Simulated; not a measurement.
Reactions of C₄H₃F₅ (`CC(F)=C(F)C(F)(F)F`).

Calculated with an electronic-structure code (gas phase, PBE0-D4/def2-TZVP geometries, no zero-point term in ΔE). CCSD(T)/CBS adds triple-zeta CCSD(T) − MP2 to the extrapolated MP2 energy (def2 sets, frozen cores). This one scheme is used for every species. Double bonds are as drawn, so ΔE can hold a change between cis and trans. DFT in def2-TZVPP. For Ge outer-core shells are correlated without core-valence functions, which leaves a few kJ/mol of doubt a bond. Scalar relativity is left out up to krypton. One conformer a species, not always the lowest.

```
                                                                             reaction  RPA@PBE/def2-TZVPP (eV)  CCSD(T)/def2-SVP (eV)  PBE-D4 (eV)  CCSD(T)/CBS(def2) (eV)
                        `C/C(F)=C(\F)C(F)(F)F` + CH₃NH₂ → `CNC(F)(F)F` + `C/C(F)=C\F`                    -0.34                  -0.44        -0.32                   -0.36
              `C/C(F)=C(\F)C(F)(F)F` + `C[SiH2]O` → `C[SiH2]OC(F)(F)F` + `C/C(F)=C\F`                    -0.23                  -0.41        -0.20                   -0.23
`C/C(F)=C(\F)C(F)(F)F` + `O[SiH](F)[SiH3]` → `CO[SiH](F)[SiH3]` + `F/C=C(\F)C(F)(F)F`                     0.66                   0.73         0.75                    0.75
       `C/C(F)=C(\F)C(F)(F)F` + `[SH][Ge][Cl]` → `C[S][Ge][Cl]` + `F/C=C(\F)C(F)(F)F`                     0.29                   0.45         0.25                    0.26
```

Largest T1 diagnostic: 0.014, for `C[S][Ge][Cl]`.

Wall-clock times of runs on species here (4 to 12 atoms): PBE-D4/def2-TZVPP single point (11 runs), 0.85 to 8 s each on 2 to 8 threads, plus one NVIDIA H100 GPU for 2 of the runs; PBE0-D4/def2-TZVP vibrational analysis (10 runs), 20 s to 5 min each on 2 to 8 threads, plus one NVIDIA H100 GPU for one of the runs. They ran on various AMD EPYC, Arm Neoverse and Intel Xeon processors (where recorded). Some hosts and some GPUs were shared with other jobs. The program was a development build.
